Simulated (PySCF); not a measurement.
PySCF was given this input:
```python
from pyscf import gto, scf, dft

mol = gto.M(
    atom='''
H     0.000000    0.000000    0.368583
H     0.000000    0.000000   -0.958316
''',
    basis='pcseg-1',
    charge=0,
    spin=0,
    verbose=4,
)

mf = dft.RKS(mol)
mf.xc = 'b3lyp'
mf.kernel()
mo_i, mo_e, stable_i, stable_e = mf.stability(internal=True, external=True, return_status=True, nroots=6, tol=1e-6)
print('internally stable:', stable_i, ' externally stable:', stable_e)
if not stable_e:
    umf = mf.to_uhf() if not hasattr(mf, 'xc') else mf.to_uks()
    umf.scf_summary = {}
    umf.kernel(umf.make_rdm1(mo_e, umf.mo_occ))
```

What does this run give for the dipole moment, number of basis functions, Mulliken (on the basis functions themselves) charges in atom order, HOMO energy, nuclear repulsion energy?


```
Property                                                                      Result
------------------------------------------------------------------  ----------------
dipole moment                                                                 0.00 D
number of basis functions                                                         10
Mulliken (on the basis functions themselves) charges in atom order  H1 0.00, H2 0.00
HOMO energy                                                                 -9.59 eV
nuclear repulsion energy                                                   0.3988 Eh
```
